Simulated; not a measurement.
Calculated with an electronic-structure code (gas phase, PBE0-D4/def2-TZVP geometries, no zero-point term in ΔE). CBS: MP2 limit from def2 TZ/QZ plus the TZ coupled-cluster correction, frozen cores. This one scheme is used for every species. For Br outer-core shells are correlated without core-valence functions, which leaves a few kJ/mol of doubt a bond. Scalar relativity is left out up to krypton. One conformer a species, not always the lowest.

Consider the ligand exchange at the Si–O bond: `O=CO[SiH2]CO` + HBr → `OC[SiH2]Br` + `O=CO`.

```tsv
level	ΔE (kcal/mol)
CCSD/def2-TZVPP	-2.1
CCSD(T)/def2-TZVPP	-2.4
```

Question: What does CCSD(T)/CBS give? (An estimate is asked.)

Answer: Computed: -3.5 kcal/mol. The listed levels differ from it by 1.4, 1.1 kcal/mol.

Largest T1 diagnostic among the species: 0.016.

CCSD(T)/CBS has its own doubt, a few kJ/mol and more with outer-core shells, so smaller differences from it don't rank the levels.

Wall-clock times of runs on species here: CCSD(T)/def2-TZVPP single point (4 runs), 0.89 s to 5.6 min each. They ran on 2 to 4 threads of various AMD EPYC and Arm Neoverse processors. Shared hosts; development build.
